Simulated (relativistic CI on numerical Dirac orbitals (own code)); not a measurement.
**F³⁺ to Ts³⁺: a trend down a group**

Computed by Dirac-Coulomb-Breit CI, separate exchange-only KLI orbitals for each configuration, a model potential for QED, unscaled Slater integrals (own radial code, finite nucleus).

Each species is treated in one configuration, given outside its closed core. Radial values are for the open shell of highest l, unscaled and averaged over j; ζ includes the Breit term. Labels give the leading LS character, summed over repeated terms.

| Ion | Configuration | Its lowest level | LS weight (%) | ⟨r⟩ (bohr) | ⟨r²⟩ (bohr²) | Next level | E (cm⁻¹) | g_J | g√(J(J+1)) |
| --- | --- | --- | --- | --- | --- | --- | --- | --- | --- |
| F³⁺ | 2p² | ? | ? | ? | ? | ? | ? | ? | ? |
| Cl³⁺ | 3p² | ³P0 | 100 | 1.529 | 2.706 | ³P1 | 491.33 |  | 0.00 |
| Br³⁺ | 4p² | ³P0 | 98 | 1.784 | 3.619 | ³P1 | 2477.5 |  | 0.00 |
| I³⁺ | 5p² | ³P0 | 94 | 2.139 | 5.139 | ³P1 | 6326.6 |  | 0.00 |
| At³⁺ | 6p² | ³P0 | 81 | 2.272 | 5.784 | ³P1 | 25679 |  | 0.00 |
| Ts³⁺ | 7p² | ³P0 | 72 | 2.419 | 6.588 | ³P1 | 80146 |  | 0.00 |

Task: Fill in the row of F³⁺.

Result: Its lowest level ³P0; LS weight (%) 100; ⟨r⟩ (bohr) 0.8261; ⟨r²⟩ (bohr²) 0.8428; Next level ³P1; E (cm⁻¹) 227.89; g√(J(J+1)) 0.00.

With one configuration, terms of near-neutral atoms and ions can be 10 to 25 % off, and close levels can change places.

Run times: 6 timed runs behind this took 0.07 to 0.34 s of wall time each (median 0.14 s), on one thread (processor not recorded).
